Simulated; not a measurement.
The numbers below are computed, except where a source is named.
Po13+, 71 electrons, occupied as [Xe] 4f14 5d3. Level of theory: scalar-relativistic Kohn-Sham, PBE, spin-polarised, spherical densities, finite nucleus; open shells are filled with parallel spins first (spin-orbit coupling, left out, can overturn this in heavy ions); Fermi nuclear charge, rms radius 5.5628 fm (a radial shooting solver on a logarithmic mesh with Libxc functionals).

Unscreened Slater integrals over Kohn-Sham orbitals (hartree). They are taken over the spin-up orbitals.

integral,value
"F0(5d,5d)",0.90114
"F2(5d,5d)",0.48503
"F4(5d,5d)",0.33316
"F0(5d,5p)",0.95885
"F2(5d,5p)",0.50815
"G1(5d,5p)",0.63196
"G3(5d,5p)",0.40144
"F0(5d,5s)",0.99488
"G2(5d,5s)",0.45024
"F0(5d,4f)",1.1288
"F2(5d,4f)",0.31770
"F4(5d,4f)",0.15747
"G1(5d,4f)",0.097878
"G3(5d,4f)",0.10039
"G5(5d,4f)",0.083020
"F0(5p,5p)",1.0341
"F2(5p,5p)",0.56304
"F0(5p,5s)",1.0834
"G1(5p,5s)",0.73022
"F0(5p,4f)",1.2642
"F2(5p,4f)",0.40528
"G2(5p,4f)",0.13789
"G4(5p,4f)",0.12304
"F0(5s,5s)",1.1441
"F0(5s,4f)",1.3730
"G3(5s,4f)",0.17262
"F0(4f,4f)",2.1449
"F2(4f,4f)",1.0888
"F4(4f,4f)",0.69884
"F6(4f,4f)",0.50751

Derived for the open shells (J is the average intra-shell exchange parameter used in DFT+U). 5d: Racah B = F2/49 - 5 F4/441 = 0.006121 hartree, C = 35 F4/441 = 0.02644 hartree, C/B = 4.32, F4/F2 = 0.687, J = (F2 + F4)/14 = 0.05844 hartree.

The run behind this took 0.29 s (wall time) on one thread (processor not recorded).
